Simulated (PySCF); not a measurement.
Species: C7H9Cl.
Cartesian coordinates in Å at the GFN2-xTB level; atoms count from 1:
```xyz
17
C7H9Cl angstrom
C      3.3102    0.6544   -0.2075
C      2.3121   -0.2220   -0.1200
C      0.9241    0.1576   -0.0714
C     -0.0760   -0.7335    0.0144
C     -1.4919   -0.4338    0.0771
C     -2.3961   -1.4103    0.2028
C     -1.9364    0.9952    0.0202
Cl    -1.5224    1.8290    1.5575
H      3.1256    1.7155   -0.2457
H      4.3406    0.3457   -0.2402
H      2.5226   -1.2833   -0.0809
H      0.7253    1.2194   -0.0979
H      0.1681   -1.7881    0.0509
H     -2.1041   -2.4451    0.2500
H     -3.4511   -1.2060    0.2619
H     -1.4404    1.5472   -0.7774
H     -3.0172    1.0701   -0.0895
```

The calculation used PySCF 2.14.0, density-fitted response routines, TDDFT wB97X-D/def2-SVPD, vertical, gas phase, core orbitals frozen in the response.

Transition dipole moments from the ground state, in atomic units and in the frame of the coordinates above (overall signs are arbitrary), for the states with f of 0.002 or more among the lowest 7:

| state | E (eV) | μx | μy | μz |
| --- | --- | --- | --- | --- |
| S1 | 4.909 | -2.577 | -1.048 | 0.212 |
| S2 | 6.142 | 0.573 | -0.022 | -0.102 |
| S3 | 6.349 | -0.027 | -0.383 | -0.089 |
| S4 | 6.558 | 0.169 | 0.121 | -0.002 |
| S5 | 6.676 | 0.109 | 0.022 | -0.151 |
| S6 | 6.817 | 0.014 | -0.307 | -0.151 |
| S7 | 6.918 | 0.124 | -0.125 | -0.037 |

(1) What oscillator strength does each state have?

(2) Which bond between heavy atoms lies closest to the direction of the S1 transition dipole?

(3) What angle do the transition dipoles of S2 and S6 make?

(4) How is the summed strength of these states shared among x, y and z?

(5) What peak molar absorption coefficient would the strongest computed level give as a lone Gaussian band 0.4 eV wide at half height?

Results:

(1) f = (2/3) ΔE |μ|² with ΔE in hartree (27.2114 eV).

```
state  |μ|² (au)  |μ| (D)      f
   S1      7.783     7.09  0.936
   S2      0.339     1.48  0.051
   S3      0.155     1.00  0.024
   S4      0.043     0.53  0.007
   S5      0.035     0.48  0.006
   S6      0.118     0.87  0.020
   S7      0.032     0.46  0.005
```

(2) C1–C2 and C3–C4, at 19° from it; next C5–C6 at 25°.

(3) |cos θ| = |μa·μb| / (|μa| |μb|) = 0.15, so θ ≈ 81° (taken between 0 and 90°, since the signs are arbitrary).

(4) (2/3) Σ ΔE μα² gives 0.857 for x, 0.176 for y and 0.016 for z, 1.049 in all.

(5) ε(max) = 2.175×10⁸ f / FWHM, with the width in cm⁻¹. S1: 2.175×10⁸ × 0.9361 / 3226 ≈ 63000 L mol⁻¹ cm⁻¹.

One conformer stands for the species.

Run time: the TDDFT wB97X-D/def2-SVPD run behind this (17 atoms in its input) took 57 s of wall time on one thread of AMD EPYC 7R43, with a peak memory of 1.1 GiB. The host was shared with other jobs.
